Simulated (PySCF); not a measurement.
H4O4Ti, charge +1, doublet (typed; the unrestricted solution is spin-contaminated), geometry from GFN2-xTB (such geometries of metal compounds can be far from the true shape) (the multiplicity is a formal guess); HF/STO-3G (PySCF).

This input is right and runs as meant.

PySCF was given this input:
```python
from pyscf import gto, scf

mol = gto.M(
    atom='''
Ti   -0.000000    0.000000   -0.000000
O     1.430743   -0.328764   -0.894346
H     2.234265   -0.513402   -1.396621
O     0.419407    0.471423    1.599007
H     0.654951    0.736180    2.497028
O    -0.872640    1.270209   -0.761600
H    -1.362725    1.983573   -1.189323
O    -0.977510   -1.412869    0.056939
H    -1.526491   -2.206352    0.088916
''',
    basis='sto-3g',
    charge=1,
    spin=1,
    verbose=5,
)

mf = scf.UHF(mol)
mf.kernel()
mf.analyze()
```

It converges to -1137.57466 Eh.

Edit:
```diff
     charge=1,
-    spin=1,
+    spin=2,
 )
```

Task: What happens when this is run?

Result: spin was given the multiplicity 2S+1, but PySCF reads 2S. The program stops before any SCF cycle: `RuntimeError: Electron number 57 and spin 2 are not consistent`.

Edit:
```diff
 mf = scf.UHF(mol)
+mf.max_cycles = 200
+mf.conv_tol = 1e-2
 mf.kernel()
```

Task: What happens when this is run?

Result: mf.max_cycles is no attribute (max_cycle is), and conv_tol is loose. The run ends without an error, but with the wrong result: -1137.57003 Eh against -1137.57466 Eh for the correct input (2.90 kcal/mol). Signs: <S^2> 0.84 in place of 0.88.

Edit:
```diff
     atom='''
-Ti   -0.000000    0.000000   -0.000000
-O     1.430743   -0.328764   -0.894346
-H     2.234265   -0.513402   -1.396621
-O     0.419407    0.471423    1.599007
-H     0.654951    0.736180    2.497028
-O    -0.872640    1.270209   -0.761600
-H    -1.362725    1.983573   -1.189323
-O    -0.977510   -1.412869    0.056939
-H    -1.526491   -2.206352    0.088916
+Ti   -0.00000000    0.00000000   -0.00000000
+O     1.43074308   -0.32876389   -0.89434576
+H     2.23426518   -0.51340154   -1.39662084
+O     0.41940695    0.47142343    1.59900705
+H     0.65495081    0.73618036    2.49702818
+O    -0.87263985    1.27020904   -0.76159995
+O    -0.97751018   -1.41286858    0.05693866
+H    -1.52649136   -2.20635216    0.08891607
 ''',
```

Task: What happens when this is run?

Result: The line of atom 7 (H) was lost. The program stops before any SCF cycle: `RuntimeError: Electron number 56 and spin 1 are not consistent`.

Edit:
```diff
     atom='''
-Ti   -0.000000    0.000000   -0.000000
-O     1.430743   -0.328764   -0.894346
-H     2.234265   -0.513402   -1.396621
-O     0.419407    0.471423    1.599007
-H     0.654951    0.736180    2.497028
-O    -0.872640    1.270209   -0.761600
-H    -1.362725    1.983573   -1.189323
-O    -0.977510   -1.412869    0.056939
-H    -1.526491   -2.206352    0.088916
+Ti   -0.00000000    0.00000000   -0.00000000
+O     1.43074308   -0.32876389   -0.89434576
+H     2.23426518   -0.51340154   -1.39662084
+O     0.41940695    0.47142343    1.59900705
+H     0.65495081    0.73618036    2.49702818
+H     0.65495081    0.73618036    2.49702818
+O    -0.87263985    1.27020904   -0.76159995
+H    -1.36272462    1.98357334   -1.18932341
+O    -0.97751018   -1.41286858    0.05693866
+H    -1.52649136   -2.20635216    0.08891607
 ''',
```

Task: What happens when this is run?

Result: The line of atom 5 was pasted twice. The program stops before any SCF cycle: `RuntimeError: Electron number 58 and spin 1 are not consistent`.
